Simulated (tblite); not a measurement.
Parent: `[CH2:1]=[CH:2][C:3]1=[CH:4][CH2:5][PH:6][CH2:7]1` with C1–C2–C3–C4 176°, C3–C4–C5–P6 -16°, C4–C5–P6–C7 20°, C5–P6–C7–C3 -20°, C2–C3–C7–P6 -166°, C6H9P.

The geometries are computed with GFN2-xTB (gas phase). One conformer each, not checked by frequencies here.

```
coordinate of the parent    value
                   C1=C2  1.329 Å
                   C2–C3  1.448 Å
                   C3=C4  1.335 Å
                   C4–C5  1.494 Å
                   C5–P6  1.868 Å
                   P6–C7  1.865 Å
                   C3–C7  1.507 Å
                C1–C2–C3   125.4°
                C2–C3–C4   123.8°
                C2–C3–C7   121.4°
                C4–C3–C7   114.8°
                C3–C4–C5   117.2°
                C4–C5–P6   105.8°
                C5–P6–C7    90.5°
                C3–C7–P6   106.5°
```

How does the shared frame change in `[CH2:1]=[CH:2][C:3]1=[CH:4][CH2:5][P@H:6](=[S:7])[CH2:8]1` with C1–C2–C3–C4 174°, C3–C4–C5–P6 -18°, C4–C5–P6–S7 151°, C5–P6–C8–C3 -23°, C2–C3–C8–P6 -164°, C6H9PS? Atoms pair as C1 = C1, C2 = C2, C3 = C3, C4 = C4, C5 = C5, P6 = P6, C7 = C8 (parent first).

```
  parent  relative  value in the relative  change
   C1=C2     C1=C2                1.329 Å   0.000
   C2–C3     C2–C3                1.449 Å  +0.001
   C3=C4     C3=C4                1.338 Å  +0.003
   C4–C5     C4–C5                1.495 Å  +0.001
   C5–P6     C5–P6                1.847 Å  -0.021
   P6–C7     P6–C8                1.844 Å  -0.021
   C3–C7     C3–C8                1.507 Å   0.000
C1–C2–C3  C1–C2–C3                 125.5°    +0.1
C2–C3–C4  C2–C3–C4                 123.4°    -0.4
C2–C3–C7  C2–C3–C8                 121.1°    -0.3
C4–C3–C7  C4–C3–C8                 115.4°    +0.6
C3–C4–C5  C3–C4–C5                 117.7°    +0.5
C4–C5–P6  C4–C5–P6                 103.0°    -2.8
C5–P6–C7  C5–P6–C8                  93.2°    +2.7
C3–C7–P6  C3–C8–P6                 103.8°    -2.7
```

Of the parent's bonds, C5–P6 and P6–C7 change most and about equally (-0.021 Å). Bonds of the relative outside the shared frame: P6=S7 1.928 Å. Point group C1 → C1.

Timing: of two timed runs behind this (GFN2-xTB geometry optimisation; inputs of 16 to 17 atoms), the shorter needed 0.38 s of wall time and the longer 1.2 s, on one thread of Arm Neoverse V1 or Intel Xeon Platinum 8259CL. The hosts were shared, so the times are rough.
